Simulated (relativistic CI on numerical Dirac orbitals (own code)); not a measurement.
Np⁶⁺: 6p photoemission

Computed with this model: Dirac-Coulomb-Breit CI, KLI orbitals optimised for each configuration, a model potential for QED, valence Slater integrals scaled by 0.7, multiplet model of photoemission in the sudden approximation; configurations [Rn] 5f → [Xe] 4f14 5d10 5f 6s2 6p5; 80 K; Lorentzian 0.8 eV and Gaussian 0.5 eV FWHM. Energies are those of the free ion, without screening or charge transfer. The energies are binding energies and can lie tens of eV above those of solids. S is read from ⟨S²⟩ = S(S + 1).

Computed curve for free ion, scaled to 100 at the maximum (points under 2 are left out and the grid is thinned):

| Energy (eV) | Intensity |
| --- | --- |
| 86.2 | 2.1 |
| 86.6 | 2.6 |
| 86.9 | 3.2 |
| 87.3 | 4.3 |
| 87.6 | 5.6 |
| 88.0 | 8.6 |
| 88.3 | 13.1 |
| 88.7 | 25.6 |
| 89.0 | 39.8 |
| 89.4 | 62.9 |
| 89.7 | 89.0 |
| 90.1 | 97.5 |
| 90.4 | 82.2 |
| 90.8 | 53.4 |
| 91.1 | 32.8 |
| 91.5 | 19.5 |
| 91.8 | 16.1 |
| 92.2 | 11.8 |
| 92.5 | 8.0 |
| 92.9 | 4.9 |
| 93.2 | 3.7 |
| 93.6 | 2.8 |
| 93.9 | 2.3 |
| 100.4 | 2.2 |
| 100.7 | 2.8 |
| 101.1 | 4.0 |
| 101.4 | 5.6 |
| 101.8 | 10.1 |
| 102.1 | 18.0 |
| 102.5 | 38.5 |
| 102.8 | 47.9 |
| 103.2 | 38.2 |
| 103.5 | 36.5 |
| 103.9 | 35.9 |
| 104.2 | 24.1 |
| 104.6 | 11.0 |
| 104.9 | 6.7 |
| 105.3 | 4.0 |
| 105.6 | 2.9 |
| 106.0 | 2.1 |

The ground state has S = 0.50, and the centroid lies at 94.44 eV.
